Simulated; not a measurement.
Isoelectronic series with 49 electrons, all held in the configuration [Kr] 4d10 4f3, which need not be the ground one along the series. All-electron calculation, scalar-relativistic Kohn-Sham, LDA (Slater exchange, Perdew-Wang correlation), spin-unpolarised, spherical densities, finite nucleus; Fermi nuclear charge, rms radius of each element as measured or else 0.836 A^(1/3) + 0.57 fm. Program: a radial shooting solver on a logarithmic mesh with Libxc functionals. Total energies (hartree) and mean radii <r> (bohr) (* marks an orbital that is empty in some or all of the ions):

[
 {"ion": "Er19+", "E (hartree)": "-12945.0682", "5d*": "1.096", "5p*": "1.012", "5s*": "0.9537", "4f": "0.5477", "4d": "0.5373"},
 {"ion": "Yb21+", "E (hartree)": "-13877.2666", "5d*": "1.022", "5p*": "0.9510", "5s*": "0.8986", "4f": "0.5106", "4d": "0.5093"},
 {"ion": "Hf23+", "E (hartree)": "-14847.3229", "5d*": "0.9585", "5p*": "0.8976", "5s*": "0.8496", "4f": "0.4789", "4d": "0.4842"},
 {"ion": "W25+", "E (hartree)": "-15855.9281", "5d*": "0.9028", "5p*": "0.8501", "5s*": "0.8056", "4f": "0.4514", "4d": "0.4615"},
 {"ion": "Os27+", "E (hartree)": "-16903.7870", "5d*": "0.8536", "5p*": "0.8075", "5s*": "0.7658", "4f": "0.4272", "4d": "0.4408"},
 {"ion": "Pt29+", "E (hartree)": "-17991.7494", "5d*": "0.8097", "5p*": "0.7690", "5s*": "0.7296", "4f": "0.4057", "4d": "0.4220"},
 {"ion": "Hg31+", "E (hartree)": "-19120.6157", "5d*": "0.7703", "5p*": "0.7341", "5s*": "0.6965", "4f": "0.3865", "4d": "0.4047"},
 {"ion": "Pb33+", "E (hartree)": "-20291.3321", "5d*": "0.7347", "5p*": "0.7022", "5s*": "0.6661", "4f": "0.3691", "4d": "0.3888"},
 {"ion": "Po35+", "E (hartree)": "-21504.8393", "5d*": "0.7023", "5p*": "0.6730", "5s*": "0.6381", "4f": "0.3534", "4d": "0.3740"},
 {"ion": "Rn37+", "E (hartree)": "-22762.0734", "5d*": "0.6727", "5p*": "0.6461", "5s*": "0.6121", "4f": "0.3390", "4d": "0.3604"}
]

Run times: 10 timed runs behind this took 0.09 to 0.14 s of wall time each (median 0.12 s), on one thread (processor not recorded).
